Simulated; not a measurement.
A structure relaxed at PBE-D4/def2-SVP, charge 0, singlet:

```csv
atom,x (Å),y (Å),z (Å)
Nb1,-1.163,-0.292,0.940
N2,0.169,0.042,-0.136
C3,1.254,0.314,-1.013
H4,1.008,0.005,-2.052
H5,1.491,1.401,-1.022
H6,2.166,-0.236,-0.694
Cl7,-0.428,-1.972,2.346
Cl8,-2.912,-0.955,-0.416
Cl9,-1.587,1.691,2.047
```

(1) Give its formula, name or SMILES and point group.

(2) Summarise the bond lengths by kind (pairs closer than 1.2 times the sum of covalent radii, bridged metal pairs left out).

## Answers

(1) Nb(NMe)Cl3 (CH₃Cl₃NNb). Point group C3 (tolerance 0.1 Å).

(2) 3 × Cl–Nb 2.31 Å; 1 × N–Nb 1.74 Å; 1 × C–N 1.42 Å; 3 × C–H 1.11 Å. The metal has 4 neighbours: N 1.74 Å, Cl 2.31 Å, Cl 2.31 Å, Cl 2.31 Å.

In the def2 sets Nb takes a core potential; there is no spin–orbit coupling. The restricted singlet is unstable towards broken spin symmetry in Hartree–Fock (as tested in another run); at PBE-D4/def2-SVP this wasn't settled.

Run time: the PBE-D4/def2-SVP relaxation behind this (9 atoms in its input) took 35 s on 4 threads of Arm Neoverse V1. Command: `dft run in.yaml --threads 4 --pin off --events-out ev --progress --plain --max-ram 4787MiB`. The host was shared, so the time is rough. The program was a development build.
